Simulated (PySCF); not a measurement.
Species: C5H6Cl4Si.
SMILES with atom numbers: `[Cl:1][CH2:2][SiH2:3][C:4]1=[CH:5][C@@H:6]1[C:7]([Cl:8])([Cl:9])[Cl:10]`

NICS is the negative of the GIAO shielding at a point without a nucleus: at the ring centre (0) and 1 Å above and below it (1); zz is the component along the ring normal. Level: GIAO PBE0/pcSseg-1 (PySCF, non-relativistic, gas phase) on the GFN2-xTB geometry, one conformer.

Ring bond lengths (Å), with Mayer bond orders in brackets: C4–C5 1.306 (1.65), C5–C6 1.487 (0.96), C6–C4 1.515 (0.90).

What do the NICS probes read (ppm)?

| ring | type | NICS(0) | NICS(1), two faces | NICS(1)zz, two faces | rms pucker (Å) | centre to ring atoms, mean (Å) |
| --- | --- | --- | --- | --- | --- | --- |
| C4–C5–C6 | 3-membered carbocycle; formal bonds 1 double, 2 single | -30.2 | -8.5 / -9.5 | -20.9 / -19.6 | 0.00 | 0.83 |

What do they say, and how far can they be read as aromaticity?

- C4–C5–C6: mean NICS(1)zz -20.2 ppm, shielded. C6 has four or more neighbours, so the value isn't read as a sign of a π ring current. NICS(0) lies 21 ppm below the mean NICS(1).

At the second NICS(1) probe listed for ring C4–C5–C6, 1 Å off the ring, how large is the induced field along the normal in 14.1 T applied along it?

NICSzz × B0 = -19.6 ppm × 14.1 T = -276 μT, against the applied field.

How shielded are the nuclei of the rings and their hydrogens (means over atoms taken as equivalent)?

| atoms | environment | σ isotropic (ppm) | principal values of the symmetric part, first atom (ppm) |
| --- | --- | --- | --- |
| C4 | fully substituted alkene carbon | 58.6 | -80.1, 66.1, 189.9 |
| C5 | alkene CH carbon | 47.1 | -100.7, 70.3, 171.6 |
| C6 | allylic carbon | 147.0 | 91.5, 114.6, 234.8 |
| H on C5 | vinylic hydrogen | 23.67 | 20.1, 24.9, 26.1 |
| H on C6 | methine hydrogen | 29.01 | 24.4, 27.1, 35.6 |

The values belong to the conformer `[Cl:1][CH2:2][SiH2:3][C:4]1=[CH:5][C@@H:6]1[C:7]([Cl:8])([Cl:9])[Cl:10]`: Cl1–C2–Si3–C4 -59°, C2–Si3–C4–C5 -112°, C5–C6–C7–Cl8 -151°.

The PBE0/pcSseg-1 NMR shielding run behind this (16 atoms in its input) took 95 s of wall time on one thread of Arm Neoverse N1, with a peak memory of 1.1 GiB. The host was shared with other jobs.
